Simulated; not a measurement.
Numerical settings for neutral bohrium, [Rn] 5f14 6d5 7s2. Method: Dirac Kohn-Sham, PBEsol, spin-unpolarised, spherical densities, finite nucleus; open shells fill j = l - 1/2 first; Fermi nuclear charge, rms radius 5.97 fm (estimated from 0.836 A^(1/3) + 0.57 fm); computed with a radial shooting solver on a logarithmic mesh with Libxc functionals. The defaults (mesh step 0.008 in ln r, mesh end at 40 bohr or more with all orbitals vanishing there, Anderson mixing 0.5 over 9 steps, residual threshold near 1e-9 with the energy settled to 1e-9 hartree or 1e-11 of itself, here a cap of 95 iterations) give E = -41783.269 hartree and 6d5/2 at -3.468 eV in 15 iterations. Run on one thread of a shared host, so times are rough (Intel(R) Xeon(R) Platinum 8488C): 0.31 s of CPU time, 0.31 s wall, 15 iterations on 2440 mesh points. Changes against that run (0 stands for a change within the tolerance of the run):

setting                    iterations         converged  E (mhartree)  e(6d5/2) (meV)  CPU (s)
mesh step in ln r 0.03             15               yes       +0.0386               0      0.1
mesh step in ln r 0.05             15               yes        +0.998         -0.0429     0.06
mesh step in ln r 0.08              2                no      diverged               -     0.03
mesh end (bohr) 2                  14  level above zero     +2.26e+04       +9.01e+04     0.23
mesh end (bohr) 400                15               yes             0               0     0.34
residual threshold 1e-13           23               yes             0               0      0.4
residual threshold 0.1             10               yes             0           -2.56     0.23
mixing 0.05                        32               yes             0               0     0.56
linear mixing, mixing 0.5          30               yes             0               0     0.47
linear mixing, mixing 0.2          90               yes             0               0      1.1
mixing history 3                   17               yes             0               0     0.28
iteration cap 5                     5                no        +0.466            -245     0.13

Settled on a wrong energy, with an occupied level pushed above zero by the early mesh end: mesh end (bohr) 2 (+22.6 hartree). Apart from these: no run marked as converged misses the energy by more than 1 mhartree. A mesh that ends early acts as a hard wall.
